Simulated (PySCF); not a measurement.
PySCF input for In(F)2(Cl)(HOMe) (CH₄ClF₂InO), SMILES CO.[In]([F])([Cl])[F] (of its parts, which are bonded in the computed structure), neutral, multiplicity 1, PBE0-D3(BJ)/def2-SVP. Geometry optimised at PBE0-D3(BJ)/def2-SVP. The structure was generated by enumeration; whether it is a known compound was not checked. The def2 effective core potentials stand for the cores of In; spin–orbit coupling is left out.

```python
import numpy as np
from pyscf import gto, scf, dft, df
from pyscf.hessian import thermo

mol = gto.M(
    atom='''
    In    0.13559885    0.03177086    0.32807269
    F    -0.24307657    1.95065011    0.37274971
    F     2.00357135   -0.39576924   -0.15533468
    Cl   -1.21331249   -1.50732392    1.41357966
    C    -0.34274681    1.09163382   -2.67570036
    O     0.07117513   -0.05171855   -1.92672883
    H     0.03288451    2.02138478   -2.22418708
    H    -1.43934055    1.10740898   -2.65988533
    H    -0.00345651    0.99586618   -3.71685592
    H     1.03450779   -0.18690800   -1.99418996
    ''',
    basis='def2-SVP',
    ecp={'In': 'def2-svp'},
    charge=0,
    spin=0,
    max_memory=1600,
    verbose=3,
)
mf = dft.RKS(mol, xc='pbe0').density_fit(auxbasis='def2-universal-jkfit')
mf.disp = 'd3bj'
mf.grids.level = 3
mf.conv_tol = 1e-11
mf.max_cycle = 100
mf.kernel()

# analytic Hessian; the response equations are solved on a coarser grid
h, args, fine = mf.Hessian(), (mf.mo_energy, mf.mo_coeff, mf.mo_occ), mf.grids
h.max_memory = max(150, 2.5e-5 * df.make_auxmol(mol, mf.with_df.auxbasis).nao * mol.nelec[0] * (mol.nelec[0] + mol.nao))  # MB; small integral blocks
h1ao = h.make_h1(mf.mo_coeff, mf.mo_occ)
mf.grids = dft.Grids(mol).set(level=1).build(with_non0tab=True)
mo1, mo_e1 = h.solve_mo1(*args, h1ao)
mf.grids = fine
hess = h.hess_elec(*args, mo1, mo_e1, h1ao) + h.hess_nuc()
if mf.do_disp():
    hess += h.get_dispersion()
for i in range(mol.natm):  # the analytic DFT Hessian lacks the response of the grid: restore translational invariance
    hess[i, i] -= hess[i].sum(axis=0)
hess = (hess + hess.transpose(1, 0, 3, 2)) / 2
vib = thermo.harmonic_analysis(mol, hess, imaginary_freq=False)
thermo.dump_normal_mode(mol, vib)
th = thermo.thermo(mf, vib['freq_au'][vib['freq_au'] > 0], 298.15, 101325)
thermo.dump_thermo(mol, th)
g0 = mf.nuc_grad_method().set(verbose=0).kernel()

# dipole derivatives [dipole axis, atom, xyz] from the same response
r, irp = mol.intor('int1e_r'), mol.intor('int1e_irp').reshape(3, 3, mol.nao, mol.nao)
sl, dm0, ok = mol.aoslice_by_atom(), np.array(mf.make_rdm1()), []
dmu = np.einsum('a,xt->xat', mol.atom_charges(), np.eye(3))
for a, (_, _, p0, p1) in enumerate(sl):
    dmu[:, a] += 2 * np.einsum('xtij,ij->xt', irp[:, :, :, p0:p1], dm0.reshape(-1, mol.nao, mol.nao).sum(0)[:, p0:p1])
    for u, c, occ, f in [(mo1, mf.mo_coeff, mf.mo_occ, 4)]:
        dmu[:, a] -= f * np.einsum('tui,xuv,vi->xt', u[a], r, c[:, occ > 0], optimize=True)
L = vib['norm_mode']
ir = 974.8801 * (np.einsum('xat,kat->kx', dmu, L) ** 2).sum(1)       # km/mol
apt = np.einsum('xax->a', dmu) / 3

# polarisability derivatives from nuclear gradients in small electric fields
h0, F = mf.get_hcore(), 0.005
def in_field(f, guess):
    m = mf.copy()
    m.verbose, m.conv_tol, m.conv_tol_grad = 0, 1e-11, 2e-7
    m.get_hcore = lambda *a: h0 + np.einsum('x,xij->ij', f, r)
    m.kernel(guess)
    ok.append(m.converged)
    dm = np.array(m.make_rdm1())
    g = m.nuc_grad_method().kernel() - np.outer(mol.atom_charges(), f)
    for a, (_, _, p0, p1) in enumerate(sl):
        g[a] -= 2 * np.einsum('x,xtij,ij->t', f, irp[:, :, :, p0:p1], dm[:, p0:p1])
    return g, -np.einsum('xij,ij->x', r, dm), dm
E = np.eye(3) * F
g0, _, dm0 = in_field(np.zeros(3), dm0)
gp = [in_field(e, dm0) for e in E]
gm = [in_field(-e, 2 * dm0 - p[2]) for e, p in zip(E, gp)]
alpha = np.array([(p[1] - q[1]) / (2 * F) for p, q in zip(gp, gm)])  # bohr^3
check = abs(np.array([-(p[0] - q[0]) / (2 * F) for p, q in zip(gp, gm)]) - dmu).max()
print('static polarisability / bohr^3:', alpha.round(3))
print('largest difference of analytic and finite-field dipole derivatives / e:', check)
da = np.zeros((3, 3, mol.natm, 3))
for x in range(3):
    da[x, x] = -(gp[x][0] + gm[x][0] - 2 * g0) / F**2
for x, y in ((0, 1), (0, 2), (1, 2)):
    up, down = in_field(E[x] + E[y], gp[x][2] + gp[y][2] - dm0), in_field(-E[x] - E[y], gm[x][2] + gm[y][2] - dm0)
    both = -(up[0] + down[0] - 2 * g0) / F**2
    da[x, y] = da[y, x] = (both - da[x, x] - da[y, y]) / 2
aq = np.einsum('xyat,kat->kxy', da, L) * 0.529177210903**2           # A^2/amu^1/2
a = np.einsum('kxx->k', aq) / 3
g2 = 1.5 * (aq**2).sum((1, 2)) - 4.5 * a**2
raman, depol = 45 * a**2 + 7 * g2, 3 * g2 / (45 * a**2 + 4 * g2 + 1e-12)
print('mode   freq/cm-1   IR/(km/mol)   Raman/(A^4/amu)   depolarisation')
for k, w in enumerate(vib['freq_wavenumber']):
    print(f'{k + 1:4d} {w:11.2f} {ir[k]:13.3f} {raman[k]:17.3f} {depol[k]:16.3f}')
print('max |gradient| / (hartree/bohr):', abs(g0).max())
print('APT charges:', apt.round(4))
```

Program output:

```
converged SCF energy = -965.013251642115

WARN: DFTD3 does not support analytical Hessian, using finite difference


WARN: Mole.unit (angstrom) is changed to Bohr

Mode                                 0                   1                   2
Irrep
Freq [cm^-1]                       53.0607             75.5252             84.4767
Reduced mass [au]                   5.4270              4.2970              1.4341
Force const [Dyne/A]                0.0090              0.0144              0.0060
Char temp [K]                      76.3426            108.6639            121.5431
Normal mode                   x     y     z       x     y     z       x     y     z
       0  In                -0.03 -0.00 -0.01   -0.01  0.03  0.02    0.01  0.00 -0.00
       1   F                -0.02 -0.00 -0.00    0.05  0.04  0.07   -0.07 -0.02 -0.06
       2   F                -0.04 -0.03 -0.05   -0.03 -0.02 -0.04    0.01 -0.05  0.05
       3  Cl                 0.06 -0.01  0.08    0.02 -0.05 -0.05    0.00  0.00 -0.00
       4   C                 0.15  0.07 -0.02    0.04 -0.08 -0.07   -0.00  0.04  0.01
       5   O                 0.01  0.02 -0.02   -0.04 -0.05  0.02   -0.02  0.03  0.00
       6   H                 0.21  0.03  0.01    0.20 -0.07 -0.23    0.38  0.01 -0.24
       7   H                 0.15  0.17 -0.07    0.04  0.06  0.03    0.01  0.32  0.41
       8   H                 0.19  0.05 -0.00   -0.07 -0.25 -0.09   -0.40 -0.17 -0.09
       9   H                 0.01 -0.04  0.05   -0.04 -0.11  0.04   -0.04 -0.05 -0.09
Mode                                 3                   4                   5
Irrep
Freq [cm^-1]                      107.9275            126.9407            137.6649
Reduced mass [au]                   8.6238              5.4463              4.9911
Force const [Dyne/A]                0.0592              0.0517              0.0557
Char temp [K]                     155.2837            182.6394            198.0691
Normal mode                   x     y     z       x     y     z       x     y     z
       0  In                 0.01 -0.02 -0.01   -0.00 -0.01  0.01    0.03  0.02  0.01
       1   F                -0.07 -0.04  0.12    0.05  0.00 -0.06   -0.12 -0.01 -0.02
       2   F                 0.02  0.06 -0.08    0.02  0.13 -0.05   -0.01 -0.07 -0.06
       3  Cl                -0.05  0.05  0.02   -0.03 -0.00 -0.01   -0.01  0.01 -0.04
       4   C                 0.03 -0.03 -0.05    0.05  0.02  0.09    0.04  0.01  0.05
       5   O                 0.03  0.00 -0.01   -0.06 -0.08  0.01   -0.06 -0.06  0.01
       6   H                 0.12 -0.01 -0.16    0.20 -0.05  0.12   -0.05 -0.03  0.20
       7   H                 0.03  0.03  0.06    0.06  0.17  0.15    0.04 -0.02 -0.14
       8   H                -0.08 -0.12 -0.07   -0.01  0.02  0.07    0.22  0.11  0.10
       9   H                 0.04  0.02  0.02   -0.06 -0.11  0.04   -0.08 -0.14 -0.00
Mode                                 6                   7                   8
Irrep
Freq [cm^-1]                      171.4449            208.4094            331.6771
Reduced mass [au]                   8.3971              3.9215              6.5283
Force const [Dyne/A]                0.1454              0.1004              0.4231
Char temp [K]                     246.6711            299.8548            477.2095
Normal mode                   x     y     z       x     y     z       x     y     z
       0  In                 0.01 -0.01  0.04   -0.01  0.01 -0.01   -0.00 -0.01 -0.03
       1   F                -0.00 -0.01 -0.11   -0.01  0.02  0.00   -0.00 -0.00 -0.01
       2   F                -0.02  0.00 -0.10   -0.02 -0.04 -0.07    0.03  0.00  0.01
       3  Cl                -0.02 -0.02 -0.01    0.01  0.00 -0.01    0.01  0.02 -0.01
       4   C                -0.01  0.00 -0.07   -0.02 -0.04  0.14    0.02 -0.03  0.02
       5   O                 0.05  0.09  0.02    0.14 -0.04  0.04   -0.05  0.07  0.20
       6   H                -0.05  0.06 -0.15   -0.00 -0.03  0.10   -0.01  0.03 -0.07
       7   H                -0.01 -0.05 -0.07   -0.02 -0.09  0.31    0.02 -0.03 -0.09
       8   H                -0.01 -0.06 -0.06   -0.18  0.00  0.08    0.12 -0.19  0.07
       9   H                 0.06  0.15  0.08    0.17  0.10  0.12   -0.06 -0.04  0.16
Mode                                 9                  10                  11
Irrep
Freq [cm^-1]                      383.3290            585.7526            613.0142
Reduced mass [au]                  35.9936             17.5955             20.3431
Force const [Dyne/A]                3.1162              3.5570              4.5041
Char temp [K]                     551.5251            842.7675            881.9910
Normal mode                   x     y     z       x     y     z       x     y     z
       0  In                -0.02 -0.03  0.02   -0.03 -0.00  0.01    0.01 -0.04 -0.00
       1   F                 0.00 -0.03  0.00   -0.01  0.06  0.00   -0.04  0.20  0.01
       2   F                -0.03  0.00  0.01    0.20 -0.05 -0.04   -0.05  0.01  0.01
       3  Cl                 0.09  0.10 -0.07    0.00  0.01 -0.00    0.00  0.00 -0.00
       4   C                -0.00  0.00 -0.01   -0.01  0.01 -0.01    0.00 -0.00 -0.00
       5   O                 0.00 -0.00 -0.02   -0.01 -0.01 -0.02    0.01  0.00  0.00
       6   H                 0.00 -0.00 -0.00    0.01 -0.00 -0.00    0.00 -0.00 -0.00
       7   H                -0.00  0.01  0.00   -0.01  0.02 -0.00    0.00 -0.00  0.00
       8   H                -0.01  0.01 -0.01   -0.01  0.02 -0.01   -0.00 -0.01 -0.00
       9   H                 0.01  0.03  0.02    0.01  0.05  0.07   -0.01 -0.03 -0.05
Mode                                12                  13                  14
Irrep
Freq [cm^-1]                      710.6890           1072.8656           1115.2542
Reduced mass [au]                   1.1288              4.5717              1.2238
Force const [Dyne/A]                0.3359              3.1004              0.8968
Char temp [K]                    1022.5232           1543.6147           1604.6025
Normal mode                   x     y     z       x     y     z       x     y     z
       0  In                 0.01 -0.00 -0.01   -0.00  0.00  0.00   -0.00  0.00  0.00
       1   F                -0.01  0.01  0.00   -0.00  0.00  0.00    0.00 -0.00  0.00
       2   F                -0.02 -0.01  0.02    0.00 -0.00  0.00   -0.00 -0.00 -0.01
       3  Cl                -0.00 -0.00  0.00   -0.00 -0.00  0.00    0.00  0.00 -0.00
       4   C                -0.00  0.01 -0.01    0.05 -0.15  0.11   -0.09  0.02  0.01
       5   O                -0.05 -0.04 -0.02   -0.05  0.12 -0.09    0.04 -0.05  0.03
       6   H                 0.06 -0.02  0.00    0.09 -0.14  0.05    0.26 -0.10 -0.03
       7   H                 0.00  0.09 -0.01    0.05  0.00 -0.03   -0.09  0.44 -0.33
       8   H                 0.01 -0.01 -0.01    0.10 -0.15  0.12    0.29 -0.18  0.15
       9   H                 0.12  0.61  0.70   -0.05  0.23 -0.15    0.06  0.35 -0.39
Mode                                15                  16                  17
Irrep
Freq [cm^-1]                     1182.7854           1356.3752           1465.4712
Reduced mass [au]                   1.2851              1.2641              1.0963
Force const [Dyne/A]                1.0593              1.3703              1.3871
Char temp [K]                    1701.7649           1951.5219           2108.4868
Normal mode                   x     y     z       x     y     z       x     y     z
       0  In                 0.00  0.00  0.00   -0.00  0.00  0.00   -0.00  0.00  0.00
       1   F                 0.00  0.00  0.00    0.00 -0.00  0.00    0.00 -0.00  0.00
       2   F                -0.00 -0.00  0.00    0.00 -0.00 -0.00   -0.00 -0.00 -0.00
       3  Cl                 0.00  0.00 -0.00    0.00 -0.00  0.00    0.00  0.00 -0.00
       4   C                 0.02  0.08  0.09    0.10  0.02 -0.03   -0.04  0.04 -0.06
       5   O                -0.01 -0.04 -0.04   -0.04 -0.04  0.05   -0.01  0.01 -0.01
       6   H                -0.14  0.40 -0.43   -0.23  0.07  0.13    0.08 -0.10  0.14
       7   H                 0.01 -0.27 -0.18    0.10 -0.22  0.16   -0.02 -0.25  0.62
       8   H                 0.02 -0.52  0.15   -0.24 -0.00 -0.14    0.55 -0.28  0.17
       9   H                 0.00 -0.01  0.00   -0.01  0.55 -0.48   -0.01  0.03 -0.03
Mode                                18                  19                  20
Irrep
Freq [cm^-1]                     1470.5973           1483.1446           3071.7040
Reduced mass [au]                   1.0598              1.0460              1.0322
Force const [Dyne/A]                1.3504              1.3556              5.7382
Char temp [K]                    2115.8620           2133.9149           4419.4982
Normal mode                   x     y     z       x     y     z       x     y     z
       0  In                 0.00  0.00  0.00    0.00 -0.00 -0.00    0.00 -0.00 -0.00
       1   F                -0.00 -0.00  0.00    0.00 -0.00  0.00   -0.00  0.00 -0.00
       2   F                -0.00  0.00  0.00    0.00  0.00  0.00    0.00 -0.00  0.00
       3  Cl                -0.00 -0.00 -0.00   -0.00 -0.00  0.00   -0.00 -0.00  0.00
       4   C                 0.01  0.05 -0.02    0.03 -0.04 -0.02    0.00 -0.04  0.03
       5   O                 0.02  0.02 -0.02    0.01 -0.01 -0.01   -0.00 -0.00  0.00
       6   H                -0.04 -0.25  0.60   -0.64  0.22  0.03    0.22  0.52  0.26
       7   H                -0.01  0.01 -0.21    0.03  0.63  0.24   -0.45  0.00  0.01
       8   H                -0.30 -0.59 -0.05    0.10 -0.16  0.04    0.19 -0.06 -0.58
       9   H                 0.01 -0.11  0.10    0.01 -0.07  0.04    0.01 -0.00 -0.00
Mode                                21                  22                  23
Irrep
Freq [cm^-1]                     3181.1052           3201.7946           3712.9732
Reduced mass [au]                   1.1109              1.1076              1.0675
Force const [Dyne/A]                6.6236              6.6898              8.6705
Char temp [K]                    4576.9021           4606.6696           5342.1418
Normal mode                   x     y     z       x     y     z       x     y     z
       0  In                 0.00 -0.00  0.00   -0.00  0.00 -0.00   -0.00  0.00 -0.00
       1   F                -0.00  0.00 -0.00    0.00 -0.00 -0.00    0.00  0.00  0.00
       2   F                 0.00  0.00  0.00    0.00  0.00 -0.00    0.00 -0.00 -0.00
       3  Cl                 0.00  0.00  0.00    0.00 -0.00 -0.00    0.00 -0.00  0.00
       4   C                -0.00 -0.05 -0.08   -0.09 -0.02  0.02    0.00  0.00 -0.00
       5   O                -0.00  0.00  0.00    0.00  0.00 -0.00    0.06 -0.01 -0.00
       6   H                 0.24  0.56  0.28    0.09  0.24  0.13   -0.00  0.00 -0.00
       7   H                 0.03 -0.01 -0.01    0.84 -0.00 -0.02   -0.02  0.00 -0.00
       8   H                -0.21  0.07  0.62    0.09 -0.04 -0.31   -0.00  0.00 -0.00
       9   H                 0.00  0.00  0.00   -0.01 -0.01  0.00   -0.95  0.13  0.10
temperature 298.1500 [K]
pressure 101325.00 [Pa]
Rotational constants [GHz] 2.25380 1.10887 1.08391
Symmetry number 1
Zero-point energy (ZPE) 0.05901 [Eh]   154940.223 [J/mol]
                           tot       elec      trans        rot        vib
Entropy [J/mol/K]       422.762      0.000    176.031    122.019    124.712
Cv [J/mol/K]            119.263      0.000     12.472     12.472     94.319
Cp [J/mol/K]            127.577      0.000     20.786     12.472     94.319
Internal energy [J/mol]                      3718.434   3718.434 172875.257
Internal energy [Eh]   -964.94457  -965.01325
Enthalpy [J/mol]                             6197.391   3718.434 172875.257
Enthalpy [Eh]          -964.94363
Gibbs free energy [J/mol]                  -46286.208 -32661.645 135692.397
Gibbs free energy [Eh] -964.99164
static polarisability / bohr^3: [[47.034  4.439 -5.908]
 [ 4.439 49.483 -9.069]
 [-5.912 -9.075 52.019]]
largest difference of analytic and finite-field dipole derivatives / e: 0.0010687081793947506
mode   freq/cm-1   IR/(km/mol)   Raman/(A^4/amu)   depolarisation
   1       53.06         1.055             1.188            0.717
   2       75.53         0.506             1.027            0.750
   3       84.48         5.160             0.320            0.621
   4      107.93         9.563             1.079            0.747
   5      126.94        27.778             0.411            0.748
   6      137.66        26.176             0.563            0.706
   7      171.44        49.346             0.554            0.459
   8      208.41        12.467             0.130            0.193
   9      331.68        28.903             1.671            0.095
  10      383.33        33.734             8.413            0.218
  11      585.75        52.843             7.425            0.046
  12      613.01        64.070             3.511            0.305
  13      710.69       151.665             4.592            0.580
  14     1072.87        69.659             4.628            0.393
  15     1115.25        90.132             1.254            0.668
  16     1182.79         0.294             2.953            0.670
  17     1356.38        56.294             1.097            0.401
  18     1465.47         3.869             8.662            0.708
  19     1470.60        10.380            13.995            0.750
  20     1483.14        14.514            10.969            0.750
  21     3071.70        25.734           123.013            0.024
  22     3181.11         5.040            62.153            0.686
  23     3201.79         4.289            52.873            0.733
  24     3712.97       159.458            35.719            0.115
max |gradient| / (hartree/bohr): 0.00014412722111406613
APT charges: [ 1.8413 -0.6659 -0.6971 -0.5114  0.4175 -0.781   0.0264  0.0272 -0.0062
  0.3491]
```

Self-consistency was reached.
